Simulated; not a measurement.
Values are calculated unless marked as measured or tabulated.
All-electron atom: Mt I in [Rn] 5f14 6d7 7s2 (a chosen configuration; the ground configuration is not known). Level of theory: Dirac Kohn-Sham, BLYP, spin-unpolarised, spherical densities, finite nucleus; open shells are shared between the two j in proportion to 2j + 1; Fermi nuclear charge, rms radius 6.02 fm (estimated from 0.836 A^(1/3) + 0.57 fm) (a radial shooting solver on a logarithmic mesh with Libxc functionals).

Unscreened Slater integrals over Kohn-Sham orbitals (eV). Large and small components are both included.

\begin{tabular}{lr}
integral & value \\ \hline
F0(6d5/2,6d5/2) & 11.932 \\
F2(6d5/2,6d5/2) & 6.1347 \\
F4(6d5/2,6d5/2) & 4.0304 \\
F0(6d5/2,6d3/2) & 12.470 \\
F2(6d5/2,6d3/2) & 6.4174 \\
G2(6d5/2,6d3/2) & 6.3809 \\
G4(6d5/2,6d3/2) & 4.2085 \\
F0(6d5/2,7s1/2) & 10.072 \\
G2(6d5/2,7s1/2) & 3.8947 \\
F0(6d5/2,6p3/2) & 14.145 \\
F2(6d5/2,6p3/2) & 6.6788 \\
G1(6d5/2,6p3/2) & 7.4827 \\
G3(6d5/2,6p3/2) & 4.6638 \\
F0(6d3/2,6d3/2) & 13.087 \\
F2(6d3/2,6d3/2) & 6.8058 \\
F0(6d3/2,7s1/2) & 10.357 \\
G2(6d3/2,7s1/2) & 3.5043 \\
F0(6d3/2,6p3/2) & 15.073 \\
F2(6d3/2,6p3/2) & 7.4706 \\
G1(6d3/2,6p3/2) & 8.8514 \\
G3(6d3/2,6p3/2) & 5.5121 \\
F0(7s1/2,7s1/2) & 9.0730 \\
F0(7s1/2,6p3/2) & 11.115 \\
G1(7s1/2,6p3/2) & 1.5074 \\
F0(6p3/2,6p3/2) & 18.432 \\
F2(6p3/2,6p3/2) & 10.080 \\
\end{tabular}

Run time: the run behind this took 0.15 s on one thread (processor not recorded).
